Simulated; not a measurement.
Reactions of FH5OSSi2, SMILES `O[SiH2]S[SiH2]F`.

Computed with an electronic-structure code on PBE0-D4/def2-TZVP structures; ΔE is electronic, products minus reactants. CBS: MP2 limit from def2 TZ/QZ plus the TZ coupled-cluster correction, frozen cores. This one scheme is used for every species, atoms too. For atomizations the MP2-based limit and the directly extrapolated one differ by several kJ/mol either way, and by 10 to 25 for some Ge, Se and Sn compounds, so smaller differences from it don't rank the levels. Open shells (•) are unrestricted, without spin–orbit coupling. Spin–orbit coupling would lower the free atoms: a little for F, O, S, Si. def2 core potentials past Kr. For I outer-core shells are correlated without core-valence functions, so the limit isn't a true one: a few kJ/mol of doubt a bond, and 10 to 20 or more in all where bonds break to atoms. Each species was taken in one conformer, which may not be the lowest.

Order these by ΔE at CCSD(T)/CBS, lowest first. (An estimate is asked.)
A. `O[SiH2]S[SiH2]F` → `O[SiH2][S]`• + `F[SiH2]`•
B. `O[SiH2]S[SiH2]F` + `N[Si](O)(O)F` → `O[Si](O)(F)N[SiH2]F` + `O[SiH2]S`
C. `O[SiH2]S[SiH2]F` + SiH₄ → `O[SiH2]S[SiH2][SiH3]` + H–F
D. `O[SiH2]S[SiH2]F` + `O[SiH](O)F` → `O[SiH](F)O[SiH2]F` + `O[SiH2]S`
E. `O[SiH2]S[SiH2]F` + HI → `F[SiH2]I` + `O[SiH2]S`
F. `O[SiH2]S[SiH2]F` + NH₃ → `N[SiH2]S[SiH2]F` + H₂O
G. `O[SiH2]S[SiH2]F` → F• + 5 H• + O• + S• + 2 Si•
H. `O[SiH2]S[SiH2]F` + `N=CF` → `F/C=N/[SiH2]F` + `O[SiH2]S`

D (-55.2 kJ/mol), E (-14.2 kJ/mol), B (-5.1 kJ/mol), H (+7.5 kJ/mol), F (+41.8 kJ/mol), C (+137.6 kJ/mol), A (+410.9 kJ/mol), G (+3502.6 kJ/mol).

Largest T1 diagnostic: 0.014, for `O[SiH2][S]`•.

Wall-clock times of runs on species here (2 to 13 atoms): PBE0-D4/def2-TZVP relaxation (18 runs), 0.76 s to 2.4 min each on 2 to 4 threads, plus one NVIDIA H100 GPU for one of the runs; PBE0-D4/def2-TZVP vibrational analysis (14 runs), 0.8 s to 2.3 min each on 2 to 4 threads. They ran on various AMD EPYC, Arm Neoverse and Intel Xeon processors (where recorded). Some hosts and some GPUs were shared, so the times are rough. The program was a development build.
